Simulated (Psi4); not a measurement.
C₂H₆ClGa, charge +1, doublet, geometry from GFN2-xTB (such geometries of metal compounds can be far from the true shape) (a state made from the parent by changing its charge; the spin is typed, not shown lowest).

Psi4 was given this input:
```
memory 2 GB

molecule mol {
1 2
  Ga   -0.113187    0.044696   -0.082483
  C    -1.921726   -0.982946   -0.555037
  H    -1.857334   -1.242487   -1.613324
  H    -2.743211   -0.296523   -0.343974
  H    -1.913526   -1.858573    0.096770
  C    -0.375921    1.890249   -1.119339
  H    -0.667347    1.643297   -2.141419
  H     0.598654    2.377794   -1.054963
  H    -1.156774    2.432710   -0.583163
  Cl    1.472601   -0.581506    1.073136
}

set basis sto-3g
set reference uks

energy('wb97x')
print_variables()
```

**Question.** Predict the number of basis functions from WB97X/STO-3G (Psi4).

**Answer.** 43

**Question.** What is the nuclear repulsion energy at this geometry (the same for any functional and all-electron basis)?

**Answer.** 337.7592 Eh

**Question.** Predict the <S^2> from WB97X/STO-3G.

**Answer.** 0.750

The <S^2> belongs to the state on which the SCF converged, which isn't shown to be the lowest.

**Question.** Roughly what does it cost on one core?

**Answer.** very roughly 24 core-seconds.
